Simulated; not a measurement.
The lutetium ion Lu3+, 68 electrons, occupied as [Xe] 4f14.

Method: scalar-relativistic Kohn-Sham, SCAN, spin-unpolarised, spherical densities, finite nucleus; meta-GGA in the generalised Kohn-Sham scheme; Fermi nuclear charge, rms radius 5.37 fm; computed with a radial shooting solver on a logarithmic mesh with Libxc functionals.

Energy parts (hartree):
part                       energy
total                 -14562.1679
kinetic                15908.3772
electron-nucleus      -35815.3829
Hartree                 5645.5744
exchange-correlation    -300.7366

Orbitals (lengths in bohr, moments of r in powers of bohr; <r^-3> diverges for s and p1/2; r(max) is where P^2 peaks):
| orbital | occ. | eigenvalue (hartree) | <r^2> | r(max) | <r^-3> |
|---|---|---|---|---|---|
| 1s | 2 | -2327.608 | 0.0005123 | 0.01213 | - |
| 2s | 2 | -397.9469 | 0.007913 | 0.06924 | - |
| 2p | 6 | -350.0786 | 0.006494 | 0.05661 | 16860 |
| 3s | 2 | -91.33767 | 0.05155 | 0.1954 | - |
| 3p | 6 | -76.87682 | 0.05219 | 0.1929 | 3705 |
| 3d | 10 | -59.50059 | 0.04349 | 0.1576 | 482.9 |
| 4s | 2 | -19.14764 | 0.2577 | 0.4465 | - |
| 4p | 6 | -14.38147 | 0.2931 | 0.4672 | 840.2 |
| 4d | 10 | -8.14622 | 0.3482 | 0.4811 | 92.92 |
| 4f | 14 | -1.33624 | 0.6687 | 0.4693 | 13.94 |
| 5s | 2 | -3.25933 | 1.527 | 1.038 | - |
| 5p | 6 | -2.14866 | 2.119 | 1.192 | 108.5 |

The highest occupied level is 4f at -36.361 eV. For comparison, the ionisation energy in NIST's Atomic Spectra Database is 45.25 eV (semi-empirical). In exact Kohn-Sham theory the highest level is minus the ionisation energy, but local and semilocal functionals leave it too shallow, through self-interaction and a potential that decays too fast; potentials with the right tail come closer. Summed over all electrons, <r^2> = 31.79 bohr^2, which gives a Langevin (diamagnetic) susceptibility term of -25.2 x 10^-6 cm^3/mol.

Empty levels of this run are not shown, since the potential may be unsettled where no density lies.

Cost: the calculation behind this took 0.18 s on one thread (processor not recorded).
